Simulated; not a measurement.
The mean radii <r> (bohr) of the occupied orbitals of an atom or ion are listed with their occupations. All-electron calculation, scalar-relativistic Kohn-Sham, LB94 model potential, spin-polarised, spherical densities, finite nucleus; Fermi nuclear charge, rms radius of each element as measured or else 0.836 A^(1/3) + 0.57 fm. Program: a radial shooting solver on a logarithmic mesh with Libxc functionals.

orbital  occ.      <r>
1s down     1  0.01321
1s up       1  0.01321
2s down     1  0.05539
2s up       1  0.05539
2p down     3  0.05188
2p up       3  0.05188
3s up       1   0.1427
3s down     1   0.1426
3p up       3   0.1471
3p down     3   0.1470
3d up       5   0.1338
3d down     5   0.1337
4s up       1   0.3027
4s down     1   0.3028
4p up       3   0.3238
4p down     3   0.3240
4d up       5   0.3298
4d down     5   0.3302
4f up       7   0.3125
4f down     3   0.3127

Name the element and its charge. Open shells, if any, are filled with parallel spins first.

Answer. Z = 94, plutonium, charge +38: Pu38+ in [Kr] 4d10 4f10. The 1s radius gives Z: for a bare nucleus <r> = (2 gamma + 1)/(2Z) with gamma = sqrt(1 - (Z/c)^2), 0.01306 bohr for Z = 94, and screening makes it slightly larger (0.01321 here). The occupations add up to 56, and the charge is Z minus that.

Cost: the run behind this took 0.43 s on one thread (processor not recorded).
